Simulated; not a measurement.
```yaml
crystal:
  periodic: [false, false, false]
  atoms:
    - {symbol: C, position_ang: [3.640008, -3.626394, 3.535163]}
    - {symbol: C, position_ang: [1.635192, -1.638513, 3.406140]}
    - {symbol: C, position_ang: [-1.063339, -2.058501, 3.409004]}
    - {symbol: C, position_ang: [-2.368995, -4.561558, 3.541530]}
    - {symbol: C, position_ang: [-2.275255, 0.377925, 3.403180]}
    - {symbol: C, position_ang: [-0.358857, 2.294214, 3.395062]}
    - {symbol: C, position_ang: [2.049320, 1.051002, 3.398746]}
    - {symbol: C, position_ang: [2.384645, 4.546825, -3.540864]}
    - {symbol: C, position_ang: [1.064907, 2.051145, -3.408727]}
    - {symbol: C, position_ang: [-1.635884, 1.646270, -3.406348]}
    - {symbol: C, position_ang: [-3.629735, 3.645137, -3.535537]}
    - {symbol: C, position_ang: [-2.064922, -1.040945, -3.399479]}
    - {symbol: C, position_ang: [0.336113, -2.297821, -3.394395]}
    - {symbol: C, position_ang: [2.263069, -0.392148, -3.403382]}
    - {symbol: Ru, position_ang: [-0.005040, -0.000693, -0.000035]}
    - {symbol: H, position_ang: [4.020229, -4.192209, 5.508952]}
    - {symbol: H, position_ang: [5.423549, -2.932955, 2.720283]}
    - {symbol: H, position_ang: [3.086847, -5.336888, 2.488626]}
    - {symbol: H, position_ang: [-2.556212, -5.214998, 5.516017]}
    - {symbol: H, position_ang: [-1.323804, -6.023661, 2.494200]}
    - {symbol: H, position_ang: [-4.280218, -4.443404, 2.729549]}
    - {symbol: H, position_ang: [-4.312653, 0.696106, 3.417987]}
    - {symbol: H, position_ang: [-0.675803, 4.330499, 3.401978]}
    - {symbol: H, position_ang: [3.893697, 1.973302, 3.409684]}
    - {symbol: H, position_ang: [2.576778, 5.198756, -5.515076]}
    - {symbol: H, position_ang: [4.294443, 4.418204, -2.727805]}
    - {symbol: H, position_ang: [1.347215, 6.014885, -2.494629]}
    - {symbol: H, position_ang: [-4.008048, 4.211604, -5.509357]}
    - {symbol: H, position_ang: [-3.066686, 5.353237, -2.490585]}
    - {symbol: H, position_ang: [-5.416487, 2.962113, -2.719155]}
    - {symbol: H, position_ang: [-3.914397, -1.952908, -3.411503]}
    - {symbol: H, position_ang: [0.641609, -4.335880, -3.400254]}
    - {symbol: H, position_ang: [4.298636, -0.721749, -3.418987]}
basis:
  gaussian: {orbitals: def2-mTZVPP}
hamiltonian: {xc: {name: HF}}
correlation: {method: mp2}
accuracy: high
output: {forces: true}
```

```sh
$ dft run in.yaml --threads 2 --pin off --events-out ev --progress --plain --max-ram 22528MiB --backend cuda --devices 0, --max-vram 18GiB
```

Shortened log:

```
Functional definition: HF
8566 factors; integrals over basis functions are off by at most 1.7e-6 eV
mean field evaluation 1: about -17019.9537 eV, gradient 1.4e2 eV
mean field evaluation 2: about -17020.2022 eV, gradient 1.4e2 eV
mean field evaluation 4: about -16749.2795 eV, gradient 2.0e2 eV
mean field evaluation 8: about -17107.8788 eV, gradient 2.4e1 eV
mean field evaluation 16: about -17112.0334 eV, gradient 7.0e0 eV
mean field evaluation 32: about -17113.2681 eV, gradient 4.2e-3 eV
mean field evaluation 64: about -17113.2653 eV, gradient 3.3e-1 eV
mean field evaluation 96: about -17113.2585 eV, gradient 3.4e-1 eV
mean field evaluation 128: about -17108.8281 eV, gradient 7.9e0 eV
mean field evaluation 160: about -17113.0248 eV, gradient 4.7e0 eV
mean field evaluation 192: about -17024.2618 eV, gradient 1.4e2 eV
mean field evaluation 224: about -17065.6721 eV, gradient 6.8e1 eV
mean field evaluation 256: about -17107.0078 eV, gradient 2.3e1 eV
mean field evaluation 288: about -17113.2716 eV, gradient 3.2e-2 eV
mean field evaluation 320: about -17109.1384 eV, gradient 6.9e0 eV
mean field evaluation 352: about -17113.2590 eV, gradient 6.0e-1 eV
mean field evaluation 384: about -17113.1669 eV, gradient 9.2e-1 eV
mean field -17113.27183633 eV, -628.9011401929 hartree, gradient 6.9e-8 eV, S^2 0.000000; 21 other end points of the search recorded, 0 dependent functions left out; unrestricted orbitals would lower it
mean field evaluation 416: about -17161.9627 eV, gradient 7.3e-1 eV
mean field evaluation 448: about -17162.0949 eV, gradient 4.2e-3 eV
unrestricted determinant -17162.09493079 eV, -630.6953558208 hartree, S^2 21.9872
14 core orbitals not correlated: weight in the atoms' cores, before any rotation towards them, 1.000 or more for the frozen orbitals, at most 0.000 for the correlated occupied ones
reference -17113.27183633 eV, -628.9011401929 hartree; 45, 45 occupied and 330, 330 virtual orbitals, 8566 factors
second order -71.57673126 eV of doubles, -0.00000000 eV of singles
Total energy: -17184.84856759 eV, -631.5315365503 hartree
Atom 0 at     3.640008    -3.626394     3.535163 Å, force     1.870519    -0.994987    -0.193214 eV/Å
Atom 1 at     1.635192    -1.638513     3.406140 Å, force     1.987974     0.904742     0.420401 eV/Å
Atom 2 at    -1.063339    -2.058501     3.409004 Å, force     0.502881     1.820150    -0.462330 eV/Å
Atom 3 at    -2.368995    -4.561558     3.541530 Å, force    -2.054386    -2.285438     0.428690 eV/Å
Atom 4 at    -2.275255     0.377925     3.403180 Å, force    -1.296506    -0.472276    -0.076940 eV/Å
Atom 5 at    -0.358857     2.294214     3.395062 Å, force    -1.021067     1.634985    -0.174669 eV/Å
Atom 6 at     2.049320     1.051002     3.398746 Å, force     1.723746    -2.329541    -0.144139 eV/Å
Atom 7 at     2.384645     4.546825    -3.540864 Å, force     1.489477     1.507201     0.192262 eV/Å
Atom 8 at     1.064907     2.051145    -3.408727 Å, force     2.164169    -0.262945    -0.431482 eV/Å
Atom 9 at    -1.635884     1.646270    -3.406348 Å, force     1.017280    -1.570871     0.473351 eV/Å
Atom 10 at    -3.629735     3.645137    -3.535537 Å, force    -2.651111     1.571523    -0.435347 eV/Å
Atom 11 at    -2.064922    -1.040945    -3.399479 Å, force    -1.379528     0.056107     0.069376 eV/Å
Atom 12 at     0.336113    -2.297821    -3.394395 Å, force    -0.484038    -1.864557     0.179958 eV/Å
Atom 13 at     2.263069    -0.392148    -3.403382 Å, force     0.950397     2.732573     0.142287 eV/Å
Atom 14 at    -0.005040    -0.000693    -0.000035 Å, force    -0.315295    -0.051414    -0.000167 eV/Å
Atom 15 at     4.020229    -4.192209     5.508952 Å, force    -1.137750     1.383809    -3.077427 eV/Å
Atom 16 at     5.423549    -2.932955     2.720283 Å, force    -3.498137    -0.788715     1.405541 eV/Å
Atom 17 at     3.086847    -5.336888     2.488626 Å, force     0.304110     3.210992     1.650714 eV/Å
Atom 18 at    -2.556212    -5.214998     5.516017 Å, force     0.124186     0.905693    -3.305893 eV/Å
Atom 19 at    -1.323804    -6.023661     2.494200 Å, force    -1.459658     1.831887     1.462219 eV/Å
Atom 20 at    -4.280218    -4.443404     2.729549 Å, force     3.579966    -0.498011     1.764365 eV/Å
Atom 21 at    -4.312653     0.696106     3.417987 Å, force     2.448900    -0.515854    -0.054490 eV/Å
Atom 22 at    -0.675803     4.330499     3.401978 Å, force     0.173692    -2.575455    -0.046864 eV/Å
Atom 23 at     3.893697     1.973302     3.409684 Å, force    -2.005069    -1.764150    -0.015340 eV/Å
Atom 24 at     2.576778     5.198756    -5.515076 Å, force    -0.670105    -1.657941     3.079905 eV/Å
Atom 25 at     4.294443     4.418204    -2.727805 Å, force    -3.577268    -0.291708    -1.402884 eV/Å
Atom 26 at     1.347215     6.014885    -2.494629 Å, force     1.247596    -2.974977    -1.649873 eV/Å
Atom 27 at    -4.008048     4.211604    -5.509357 Å, force     0.401078    -0.829872     3.308492 eV/Å
Atom 28 at    -3.066686     5.353237    -2.490585 Å, force    -0.841684    -2.187525    -1.457005 eV/Å
Atom 29 at    -5.416487     2.962113    -2.719155 Å, force     3.268250     1.537791    -1.772367 eV/Å
Atom 30 at    -3.914397    -1.952908    -3.411503 Å, force     2.182034     1.222863     0.055203 eV/Å
Atom 31 at     0.641609    -4.335880    -3.400254 Å, force    -0.603798     2.511445     0.045933 eV/Å
Atom 32 at     4.298636    -0.721749    -3.418987 Å, force    -2.440853     1.084475     0.021733 eV/Å
Dipole moment:     5.864581     0.929475    -0.049403 e Å
```

In this input the coordinates are in bohr but typed as ångström. Self-consistency was reached. The result belongs to that input, not to the species as meant.

In the def2 sets Ru takes a core potential; there is no spin–orbit coupling. Correlated methods freeze 14 core orbitals; core or outer-core shells of Ru are correlated, in sets that lack core-valence functions. The restricted singlet (for correlated methods, its reference) is unstable: a solution with broken spin symmetry lies lower.

The run behind this (33 atoms in its input) took 86 s (wall time) on one NVIDIA H100 GPU, with 2 threads of AMD EPYC 7R13. The host and GPU were shared, and the program was a development build.
